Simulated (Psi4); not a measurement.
C3H7O, doublet, at a GFN2-xTB geometry. Base run: HF/6-31G* in Psi4.

Input for Psi4:
```
memory 2 GB

molecule mol {
0 2
O     0.006033    1.399451    0.105213
C    -0.010526    0.017375    0.172694
H     0.916916    1.708660    0.146016
C    -1.341028   -0.598369   -0.069271
C     1.245830   -0.727813   -0.109824
H    -1.499287   -0.833974   -1.129629
H     1.488778   -0.745192   -1.182505
H    -2.119394    0.093631    0.240890
H     2.093956   -0.279398    0.411106
H    -1.439535   -1.527007    0.491629
H     1.144644   -1.759483    0.219189
}

set {
  basis 6-31g*
  reference uhf
  stability_analysis check
  scf_type pk
}

energy('scf')
print_variables()
```

The bond that is stretched is that between atoms 7 and 5. A test that says stable can miss a lower solution.

Each row names what was changed in the base input (with any setting that the change needs).

```tsv
change	ΔE vs base (mEh)	<S^2>
base	0.000	0.762
stability_analysis = follow; reference = uhf	0.000	0.762
bond × 1.25	29.606	0.775
stability_analysis = follow; reference = uhf; bond × 1.25	29.606	0.775
bond × 1.5	69.870	0.931
stability_analysis = follow; reference = uhf; bond × 1.5	69.870	0.931
bond × 1.8	93.110	1.162
stability_analysis = follow; reference = uhf; bond × 1.8	93.110	1.162
bond × 2.2	101.8	1.256
stability_analysis = follow; reference = uhf; bond × 2.2	101.8	1.256
bond × 3.0	114.7	0.750
stability_analysis = follow; reference = uhf; bond × 3.0	105.0	1.279
```

Psi4 reported an instability in these rows: bond × 3.0; stability_analysis = follow; reference = uhf; bond × 3.0 (restricted rows aren't judged here).

On stretching, the SCF can end on different states; <S^2> shows the spin contamination of each.
